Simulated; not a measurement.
A nucleus of charge 93.7 with 93 electrons, configuration [Rn] 5f4 6d1 7s2. Method: Dirac Kohn-Sham, PBEsol, spin-unpolarised, spherical densities, finite nucleus; open shells fill j = l - 1/2 first; Fermi nuclear charge, rms radius 5.7436 fm; computed with a radial shooting solver on a logarithmic mesh with Libxc functionals.

Unscreened Slater integrals over Kohn-Sham orbitals (hartree). Large and small components are both included. Empty in this configuration: 5f7/2.

integral,value
"F0(6d3/2,6d3/2)",0.33443
"F2(6d3/2,6d3/2)",0.17458
"F0(6d3/2,7s1/2)",0.27845
"G2(6d3/2,7s1/2)",0.10188
"F0(6d3/2,5f5/2)",0.41491
"F2(6d3/2,5f5/2)",0.13836
"G1(6d3/2,5f5/2)",0.084329
"G3(6d3/2,5f5/2)",0.062009
"F0(6d3/2,6p3/2)",0.39139
"F2(6d3/2,6p3/2)",0.18677
"G1(6d3/2,6p3/2)",0.21127
"G3(6d3/2,6p3/2)",0.13137
"F0(6d3/2,5f7/2)",0.41311
"F2(6d3/2,5f7/2)",0.14105
"G3(6d3/2,5f7/2)",0.065510
"G5(6d3/2,5f7/2)",0.048786
"F0(7s1/2,7s1/2)",0.24994
"F0(7s1/2,5f5/2)",0.31435
"G3(7s1/2,5f5/2)",0.019766
"F0(7s1/2,6p3/2)",0.30333
"G1(7s1/2,6p3/2)",0.036105
"F0(7s1/2,5f7/2)",0.31353
"G3(7s1/2,5f7/2)",0.020974
"F0(5f5/2,5f5/2)",0.70717
"F2(5f5/2,5f5/2)",0.34893
"F4(5f5/2,5f5/2)",0.22663
"F0(5f5/2,6p3/2)",0.56426
"F2(5f5/2,6p3/2)",0.24936
"G2(5f5/2,6p3/2)",0.16449
"G4(5f5/2,6p3/2)",0.12138
"F0(5f5/2,5f7/2)",0.69777
"F2(5f5/2,5f7/2)",0.34373
"F4(5f5/2,5f7/2)",0.22306
"G2(5f5/2,5f7/2)",0.34333
"G4(5f5/2,5f7/2)",0.22285
"G6(5f5/2,5f7/2)",0.16308
"F0(6p3/2,6p3/2)",0.50072
"F2(6p3/2,6p3/2)",0.27345
"F0(6p3/2,5f7/2)",0.55986
"F2(6p3/2,5f7/2)",0.25075
"G2(6p3/2,5f7/2)",0.17002
"G4(6p3/2,5f7/2)",0.12472
"F0(5f7/2,5f7/2)",0.68871
"F2(5f7/2,5f7/2)",0.33894
"F4(5f7/2,5f7/2)",0.21982
"F6(5f7/2,5f7/2)",0.16079

The run behind this took 0.31 s (wall time) on one thread (processor not recorded).
